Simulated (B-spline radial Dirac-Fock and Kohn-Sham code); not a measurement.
# How the levels of actinium move as electrons are removed

These are calculated numbers from a B-spline atomic structure program; the model is relaxed Dirac-Fock hole states (ΔSCF) with Breit and QED corrections and a finite nucleus. Each ion is free and in its tabulated ground configuration. Electron correlation is not included.

Reference: Ac⁶⁷⁺, [Ar] 3d4, with K 111918.8 eV, L1 24860.7 eV, M1 9474.3 eV, M2 9168.6 eV, M3 8338.0 eV, Kα1 (K-L3) 91039.0 eV, Kβ1 (K-M3) 103580.8 eV, Lℓ (L3-M1) 11405.5 eV. Shifts from it, in eV (a dash: the subshell is empty, belongs to an open shell averaged over j, or its hole state is left out as unreliable):

```tsv
ion	configuration	K	L1	M1	M2	M3	Kα1	Kβ1	Lℓ
Ac⁶⁸⁺	[Ar] 3d3	+225.6	+216.2	+161.1	+164.8	+156.7	+9.60	+68.88	+54.91
Ac⁶⁹⁺	[Ar] 3d2	+453.7	+434.4	+323.4	+330.9	+314.8	+19.56	+138.97	+110.73
Ac⁷⁰⁺	[Ar] 3d1	+684.3	+654.8	+487.0	+498.4	+474.1	+29.88	+210.26	+167.44
Ac⁷¹⁺	[Ne] 3s2 3p6	+917.4	+877.3	+651.8	+667.3	+634.7	+40.57	+282.77	+225.05
```

Over this range K (1s) moves by +917.4 eV and Kα1 by +40.6 eV: a line is a difference of two levels that shift in the same direction.
